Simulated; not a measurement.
Polarisability of neutral curium, [Rn] 5f7 6d1 7s2, at imaginary frequency. Method: non-relativistic Kohn-Sham, LDA (Slater exchange, VWN5 correlation), spin-polarised, spherical densities, point nucleus; open shells are filled with parallel spins first (spin-orbit coupling, left out, can overturn this in heavy ions); relativity is left out, which matters for an element this heavy; computed with a radial shooting solver on a logarithmic mesh with Libxc functionals. Response by self-consistent Sternheimer equations with the Hartree and adiabatic LDA kernel.

w (hartree)  alpha1(iw) (bohr^3)
0.00266                    201.7
0.0143                     198.2
0.0360                     180.9
0.0697                     142.7
0.118                      95.74
0.186                      58.38
0.280                      35.07
0.413                      21.63
0.605                      13.72
0.892                      8.693
1.35                       5.273
2.12                       2.931
3.59                       1.415
6.94                      0.5265
17.5                      0.1174

Static values: alpha1 = 201.8 bohr^3 (29.91 angstrom^3; uncoupled 412.8). C6 = 3582, triple-dipole C9 = 513100 atomic units. One-pole (London) frequency 4 C6 / (3 alpha1^2) = 0.117 hartree, against 0.126 for minus the highest occupied eigenvalue. The dipole shielding factor is 0.999, as the force sum rule N/Z = 1.000 demands. Recommended static value: 144 bohr^3 (Schwerdtfeger and Nagle, 2023 table).

Timing: the run behind this took 2.7 s of wall time on one thread (processor not recorded).
